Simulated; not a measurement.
Two structures of CH9ClSi2, singlet, reached by relaxing down either side of one saddle point (PBE0-D4/def2-TZVP). Energies are electronic, without zero-point energy. Basis: def2-TZVPP and def2-QZVPP; cores frozen in the correlated methods. Extrapolation: Hartree–Fock as exp(−7.88 √X), correlation as X^−2.97. First:

Si1  (-1.187, 0.705, 0.700)
C2  (-0.106, 2.140, 0.233)
H3  (-1.639, -0.054, -0.492)
H4  (-0.506, -0.214, 1.643)
Cl5  (-2.880, 1.404, 1.650)
H6  (1.285, -0.783, -0.705)
Si7  (1.192, -2.261, -0.828)
H8  (0.795, 1.784, -0.273)
H9  (-0.635, 2.817, -0.440)
H10  (0.195, 2.700, 1.120)
H11  (-0.062, -2.729, -0.187)
H12  (1.189, -2.629, -2.266)
H13  (2.361, -2.879, -0.155)
(Å)

Second:

Si1  (-1.769, -1.279, 0.850)
C2  (1.247, 2.221, -0.489)
H3  (-2.929, -1.765, 0.060)
H4  (-1.784, -1.941, 2.179)
Cl5  (-2.027, 0.746, 1.158)
H6  (1.993, 1.589, -0.970)
Si7  (0.249, -1.650, -0.271)
H8  (1.552, 3.265, -0.567)
H9  (0.283, 2.088, -0.979)
H10  (1.156, 1.946, 0.561)
H11  (0.416, -3.114, -0.484)
H12  (0.231, -0.964, -1.589)
H13  (1.383, -1.142, 0.543)
(Å)

**Question.** Which bonds change from the first to the second?

**Answer.** CH₅ClSi ([CH3][SiH2][Cl]) + SiH₄ → Si₂H₅Cl ([SiH3][SiH2][Cl]) + CH₄; bonds formed: Si1–Si7, C2–H6; bonds broken: Si1–C2, H6–Si7.

**Question.** Give the saddle point's structure and its height above each. (To be estimated.)

**Answer.** Computed: 75.65 kcal/mol above the first and 74.74 kcal/mol above the second (CCSD(T) at an estimated basis limit (MP2 extrapolated from triple and quadruple zeta, plus CCSD(T) − MP2 in triple zeta)).
Si1  (-0.959, -0.026, 0.516)
C2  (0.326, 1.627, -0.041)
H3  (-1.857, -0.447, -0.578)
H4  (-0.568, -0.646, 1.798)
Cl5  (-2.326, 1.405, 1.377)
H6  (0.458, 0.352, -0.221)
Si7  (0.702, -1.694, -0.521)
H8  (1.293, 1.672, -0.559)
H9  (-0.416, 2.168, -0.623)
H10  (0.441, 2.033, 0.961)
H11  (-0.056, -2.945, -0.217)
H12  (0.913, -1.662, -2.002)
H13  (2.050, -1.836, 0.110)
(Å)

T1 diagnostic: at most 0.012. The start structure is not quite a true minimum (one mode of 38i cm⁻¹).

Labels in which every atom is bracketed show which atoms are joined, not bond orders.

For scale, one of the runs: CCSD(T)/def2-TZVPP, 283 basis functions, launched by `dft run in.yaml --threads 8 --pin off --events-out ev --progress --plain --max-ram 19148MiB`. The run took 57 s on 8 CPU threads of an Intel Xeon Platinum 8488C (shared host), with 7.5 GiB of host memory at its peak.
